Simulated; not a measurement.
Reactions of `[SiH3]NBS`.

Gas-phase electronic energies from the program, PBE0-D4/def2-TZVP geometries. CCSD(T)/CBS is the MP2 limit (def2-TZVPP, def2-QZVPP) plus CCSD(T) − MP2 in def2-TZVPP, frozen cores. This one scheme is used for every species. DFT in def2-TZVPP. B3LYP here is the variant with VWN-RPA as its local correlation; programs differ in this. For Br, Ge, Se outer-core shells are correlated without core-valence functions, which leaves a few kJ/mol of doubt a bond. Scalar relativity is left out up to krypton. Each species was taken in one conformer, which may not be the lowest.

```
                                                                   reaction  B2PLYP (kJ/mol)  PBE0-D4 (kJ/mol)  B3LYP-D4 (kJ/mol)  ωB97X-V (kJ/mol)  CCSD(T)/CBS(def2) (kJ/mol)
                        `[SiH3]NBS` + `CCB(S)Br` → `CCBN[SiH3]` + `SB(S)Br`               13                14                 13                15                          15
                                   `[SiH3]NBS` + CH₃SH → `CSBS` + `N[SiH3]`               33                28                 33                34                          32
            `[SiH3]NBS` + `C[CH](F)[AlH2]` → `F[CH]([AlH2])[SiH3]` + `CNBS`               89                81                 85                86                          90
   `[SiH3]NBS` + `C[CH2][AlH][SiH3]` → `[SiH3]BN[SiH3]` + `C[CH2][AlH][SH]`              -27               -23                -29               -28                         -30
`[SiH3]NBS` + `B[NH][GeH]([CH3])[F]` → `BNBN[SiH3]` + `[CH3][GeH]([F])[SH]`              -34               -40                -41               -36                         -35
              `[SiH3]NBS` + `[SiH3]O[SiH3]` → `[SiH3]O[SiH2]BS` + `N[SiH3]`              124               112                119               119                         118
                          `[SiH3]NBS` + `OC[SeH]` → `[SiH3]NB[SeH]` + `OCS`               18                18                 19                16                          14
                                  `[SiH3]NBS` + CH₃NH₂ → `CNBS` + `N[SiH3]`              -11               -11                -10               -10                          -9
   `[SiH3]NBS` + `[CH3][Al]([Br])[Br]` → `CBN[SiH3]` + `[SH][Al]([Br])[Br]`              -32               -33                -34               -33                         -35
                    `[SiH3]NBS` + `C[SiH](O)O` → `C[SiH](O)O[SiH3]` + `NBS`              -63               -59                -65               -62                         -61
```

Largest T1 diagnostic: 0.014, for `[SiH3]O[SiH2]BS`.

Wall times of runs on species here (5 to 15 atoms): PBE0-D4/def2-TZVPP single point (28 runs), 0.35 to 8.5 s each on 2 to 4 threads, plus one NVIDIA H100 GPU for one of the runs; wB97X-V/def2-TZVPP single point (28 runs), 0.9 to 22 s each on 2 to 4 threads, plus one NVIDIA H100 GPU for one of the runs; PBE0-D4/def2-TZVP relaxation (28 runs), 2.7 s to 2.7 min each on 2 to 4 threads, plus one NVIDIA H100 GPU for one of the runs; PBE0-D4/def2-TZVP vibrational analysis (22 runs), 7.5 s to 6.4 min each on 2 to 4 threads. They ran on various AMD EPYC, Arm Neoverse and Intel Xeon processors (where recorded). Some hosts and some GPUs were shared, and the program was a development build.
